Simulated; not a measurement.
# Nudged elastic band run: H$_{10}$C$_{21}$F$_{2}$

input.yaml

```yaml
crystal:
  lattice:
    - [5.048742, 0.0, 0.0]
    - [0.0, 5.048742, 0.0]
    - [0.0, 0.0, 15.835561]
  atoms:
    - { symbol: H, position: [0.4277868, 0.0, 0.063149] }
    - { symbol: H, position: [0.0722132, 0.0, 0.063149] }
    - { symbol: H, position: [0.9277868, 0.0, 0.063149] }
    - { symbol: H, position: [0.5722132, 0.0, 0.063149] }
    - { symbol: H, position: [0.4277868, 0.5, 0.063149] }
    - { symbol: H, position: [0.0722132, 0.5, 0.063149] }
    - { symbol: H, position: [0.9277868, 0.5, 0.063149] }
    - { symbol: H, position: [0.5722132, 0.5, 0.063149] }
    - { symbol: C, position: [0.25, 0.0, 0.1032297] }
    - { symbol: C, position: [0.75, 0.0, 0.1032297] }
    - { symbol: C, position: [0.25, 0.5, 0.1032297] }
    - { symbol: C, position: [0.75, 0.5, 0.1032297] }
    - { symbol: C, position: [0.25, 0.25, 0.1595902] }
    - { symbol: C, position: [0.75, 0.25, 0.1595902] }
    - { symbol: C, position: [0.25, 0.75, 0.1595902] }
    - { symbol: C, position: [0.75, 0.75, 0.1595902] }
    - { symbol: C, position: [-0.00158996, 0.25227695, 0.21209494] }
    - { symbol: C, position: [0.50012984, 0.2514566, 0.21167219] }
    - { symbol: C, position: [0.00053731, 0.74966228, 0.22040233] }
    - { symbol: C, position: [0.50019996, 0.74974232, 0.22028346] }
    - { symbol: C, position: [0.00334937, 0.01380128, 0.27397657] }
    - { symbol: C, position: [0.50072983, 0.01335896, 0.27383466] }
    - { symbol: C, position: [-0.00074729, 0.48481452, 0.2735929] }
    - { symbol: C, position: [0.50030693, 0.48412429, 0.27308427] }
    - { symbol: C, position: [0.2509748, 0.09576485, 0.31778278] }
    - { symbol: C, position: [0.750865, 0.08735674, 0.32673232] }
    - { symbol: C, position: [0.25025542, 0.41091311, 0.32463213] }
    - { symbol: C, position: [0.74903449, 0.4183888, 0.32442104] }
    - { symbol: H, position: [0.25212351, 0.48922057, 0.38912051] }
    - { symbol: H, position: [0.74560232, 0.50323801, 0.38790301] }
    - { symbol: C, position: [0.76232009, -0.02054156, 0.41569492] }
    - { symbol: F, position: [1.01220796, -0.10171034, 0.43469518] }
    - { symbol: F, position: [0.68797762, 0.15638986, 0.47607077] }
basis:
  ecutwfc: 420.0
kpoints:
  mp_grid: { grid: [2, 2, 1] }
hamiltonian:
  xc: pbe
  pseudopotentials: { kind: paw, paw: { folder: soft_1 } }
scf:
  occupations: { method: fermi_dirac, width: 0.05 }
  lower_state_search: "off"
neb:
  images: 3
  f_tol: 0.05
  initial_path: linear
  max_iterations: 49
  constraints: [{ sites: [0, 1, 2, 3, 4, 5, 6, 7, 8, 9, 10, 11, 12, 13, 14, 15] }]
  final_atoms:
    - { symbol: H, position: [0.4277868, 0.0, 0.063149] }
    - { symbol: H, position: [0.0722132, 0.0, 0.063149] }
    - { symbol: H, position: [0.9277868, 0.0, 0.063149] }
    - { symbol: H, position: [0.5722132, 0.0, 0.063149] }
    - { symbol: H, position: [0.4277868, 0.5, 0.063149] }
    - { symbol: H, position: [0.0722132, 0.5, 0.063149] }
    - { symbol: H, position: [0.9277868, 0.5, 0.063149] }
    - { symbol: H, position: [0.5722132, 0.5, 0.063149] }
    - { symbol: C, position: [0.25, 0.0, 0.1032297] }
    - { symbol: C, position: [0.75, 0.0, 0.1032297] }
    - { symbol: C, position: [0.25, 0.5, 0.1032297] }
    - { symbol: C, position: [0.75, 0.5, 0.1032297] }
    - { symbol: C, position: [0.25, 0.25, 0.1595902] }
    - { symbol: C, position: [0.75, 0.25, 0.1595902] }
    - { symbol: C, position: [0.25, 0.75, 0.1595902] }
    - { symbol: C, position: [0.75, 0.75, 0.1595902] }
    - { symbol: C, position: [0.00012988, 0.2514566, 0.21167219] }
    - { symbol: C, position: [0.49841008, 0.25227695, 0.21209494] }
    - { symbol: C, position: [0.0002, 0.74974232, 0.22028346] }
    - { symbol: C, position: [0.50053735, 0.74966228, 0.22040233] }
    - { symbol: C, position: [0.00072987, 0.01335896, 0.27383466] }
    - { symbol: C, position: [0.50334941, 0.01380128, 0.27397657] }
    - { symbol: C, position: [0.00030697, 0.48412429, 0.27308427] }
    - { symbol: C, position: [0.49925275, 0.48481452, 0.2735929] }
    - { symbol: C, position: [0.25086504, 0.08735674, 0.32673232] }
    - { symbol: C, position: [0.75097484, 0.09576485, 0.31778278] }
    - { symbol: C, position: [0.24903453, 0.4183888, 0.32442104] }
    - { symbol: C, position: [0.75025546, 0.41091311, 0.32463213] }
    - { symbol: H, position: [0.24560236, 0.50323801, 0.38790301] }
    - { symbol: H, position: [0.75212355, 0.48922057, 0.38912051] }
    - { symbol: C, position: [1.26232013, -0.02054156, 0.41569492] }
    - { symbol: F, position: [1.512208, -0.10171034, 0.43469518] }
    - { symbol: F, position: [1.18797766, 0.15638986, 0.47607077] }
  order_check: true
```

Command:

```bash
$ dft run input.yaml --threads 1 --pin off --max-ram 3072MiB --backend cpu --events-out ev --progress --plain --runs-dir out
```

Output, in part (warnings, iteration lines):

```
NEB end point (image 0): max|allowed force component| = 1.677e-2 eV/Å (the criterion of neb.relax_end_points is 1.000e-2)
NEB end point (image 4): max|allowed force component| = 1.676e-2 eV/Å (the criterion of neb.relax_end_points is 1.000e-2)
NEB iter   1: max|band force component| = 5.436e0 eV/Å  barrier→ = 3.3660 eV  barrier← = 3.3660 eV  Δτ_max = 0.1991 Å  (68 SCF iters)
NEB iter   2: max|band force component| = 2.012e0 eV/Å  barrier→ = 1.2381 eV  barrier← = 1.2381 eV  Δτ_max = 0.2000 Å  (29 SCF iters)
NEB iter   3: max|band force component| = 2.033e0 eV/Å  barrier→ = 0.5454 eV  barrier← = 0.5454 eV  Δτ_max = 0.1012 Å  (29 SCF iters)
NEB iter   4: max|band force component| = 1.226e0 eV/Å  barrier→ = 0.4669 eV  barrier← = 0.4669 eV  Δτ_max = 0.2000 Å  (25 SCF iters)
NEB iter   5: max|band force component| = 1.179e0 eV/Å  barrier→ = 0.4503 eV  barrier← = 0.4503 eV  Δτ_max = 0.1978 Å  (26 SCF iters)
NEB iter   6: max|band force component| = 1.107e0 eV/Å  barrier→ = 0.4264 eV  barrier← = 0.4264 eV  Δτ_max = 0.1999 Å  (25 SCF iters)
NEB iter   7: max|band force component| = 6.828e-1 eV/Å  barrier→ = 0.3955 eV  barrier← = 0.3955 eV  CI = image 1  Δτ_max = 0.1998 Å  (25 SCF iters)
NEB iter   8: max|band force component| = 6.553e-1 eV/Å  barrier→ = 0.3277 eV  barrier← = 0.3277 eV  CI = image 1  Δτ_max = 0.1991 Å  (26 SCF iters)
[... lines left out ...]
Error: NEB band did not converge after 49 iterations: max|band force component| = 6.98e-2 eV/Å (threshold 5.0e-2); raise `neb.max_iterations` in a new run, which can start from the last band evaluated (`neb.initial_path`, with `crystal.atoms` and `neb.final_atoms` set to its first and last images), …
```

The run ended unconverged. The band didn't meet its force threshold, so its energies are provisional: the largest band force was still 0.07 eV/Å, and over the last iterations the top stayed at 0.22 eV. Neighbouring images lie up to 2.8 Å apart, so the band is torn or far too coarse. Inner images lie below an end point, which means an intermediate or an end that isn't the lowest structure nearby. Limits of this set-up: coarse k mesh, thin slab, slab without dipole correction.

Final band (atoms are numbered from 1 in the order of the input):

```csv
image,path coordinate (Å),energy (eV),C26–C31 (Å),C25–C31 (Å)
0,0.00,0.000,1.51,2.97
1,2.80,0.216,1.43,2.95
2,4.87,-0.959,1.56,1.94
3,6.94,-0.807,2.05,1.55
4,9.01,0.000,2.97,1.51
```

Run time: 19 min on 1 thread of Intel(R) Xeon(R) Platinum 8259CL CPU @ 2.50GHz (Skylake/Cascade Lake), on a shared host, peak memory 0.86 GiB.
